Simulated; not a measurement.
Results of a calculation; reference values are marked as such.
Species: the protactinium ion Pa43+. Configuration: [Kr] 4d10 4f2 (the NIST ground configuration).

Code: a radial shooting solver on a logarithmic mesh with Libxc functionals. Model: scalar-relativistic Kohn-Sham, r2SCAN, spin-polarised, spherical densities, finite nucleus; open shells are filled with parallel spins first (spin-orbit coupling, left out, can overturn this in heavy ions); meta-GGA in the generalised Kohn-Sham scheme; Fermi nuclear charge, rms radius 5.6995 fm.

Energy parts (hartree):
| part | energy |
|---|---|
| total | -26051.0651 |
| kinetic | 30651.8216 |
| electron-nucleus | -62447.4761 |
| Hartree | 6131.1466 |
| exchange-correlation | -386.5573 |

Orbitals (lengths in bohr, moments of r in powers of bohr):
[
 {"orbital": "1s down", "occ.": "1", "eigenvalue (hartree)": "-4221.668", "<r>": "0.01388"},
 {"orbital": "1s up", "occ.": "1", "eigenvalue (hartree)": "-4221.668", "<r>": "0.01388"},
 {"orbital": "2s up", "occ.": "1", "eigenvalue (hartree)": "-843.0375", "<r>": "0.05826"},
 {"orbital": "2s down", "occ.": "1", "eigenvalue (hartree)": "-843.0347", "<r>": "0.05826"},
 {"orbital": "2p up", "occ.": "3", "eigenvalue (hartree)": "-714.5989", "<r>": "0.05413"},
 {"orbital": "2p down", "occ.": "3", "eigenvalue (hartree)": "-714.5953", "<r>": "0.05413"},
 {"orbital": "3s up", "occ.": "1", "eigenvalue (hartree)": "-262.9403", "<r>": "0.1494"},
 {"orbital": "3s down", "occ.": "1", "eigenvalue (hartree)": "-262.7667", "<r>": "0.1494"},
 {"orbital": "3p up", "occ.": "3", "eigenvalue (hartree)": "-226.9203", "<r>": "0.1531"},
 {"orbital": "3p down", "occ.": "3", "eigenvalue (hartree)": "-226.7376", "<r>": "0.1530"},
 {"orbital": "3d up", "occ.": "5", "eigenvalue (hartree)": "-195.3679", "<r>": "0.1391"},
 {"orbital": "3d down", "occ.": "5", "eigenvalue (hartree)": "-195.2273", "<r>": "0.1390"},
 {"orbital": "4s up", "occ.": "1", "eigenvalue (hartree)": "-111.0660", "<r>": "0.3094"},
 {"orbital": "4s down", "occ.": "1", "eigenvalue (hartree)": "-110.8387", "<r>": "0.3096"},
 {"orbital": "4p up", "occ.": "3", "eigenvalue (hartree)": "-98.34856", "<r>": "0.3261"},
 {"orbital": "4p down", "occ.": "3", "eigenvalue (hartree)": "-98.13954", "<r>": "0.3264"},
 {"orbital": "4d up", "occ.": "5", "eigenvalue (hartree)": "-85.88681", "<r>": "0.3279"},
 {"orbital": "4d down", "occ.": "5", "eigenvalue (hartree)": "-85.67065", "<r>": "0.3283"},
 {"orbital": "4f up", "occ.": "2", "eigenvalue (hartree)": "-73.92314", "<r>": "0.3053"},
 {"orbital": "4f down", "occ.": "0", "eigenvalue (hartree)": "-73.65460", "<r>": "0.3057"}
]

The highest occupied level is 4f up at -2011.6 eV. The spin density at the nucleus is -28.9 e/bohr^3 (1s 0.1, 2s -7.5, 3s -115.2, 4s 93.7). Spin moment in Bohr magnetons: 2. For comparison, the ionisation energy in NIST's Atomic Spectra Database is 2060 eV (theoretical). In exact Kohn-Sham theory the highest level is minus the ionisation energy, but local and semilocal functionals leave it too shallow, through self-interaction and a potential that decays too fast; potentials with the right tail come closer. Summed over all electrons, <r^2> = 2.851 bohr^2, which gives a Langevin (diamagnetic) susceptibility term of -2.26 x 10^-6 cm^3/mol. The electron density at the nucleus is 6.289e+06 e/bohr^3 (large components only). The density falls to 0.001 e/bohr^3 at r = 0.94 bohr.

The calculation behind this took 0.18 s on one thread (processor not recorded).
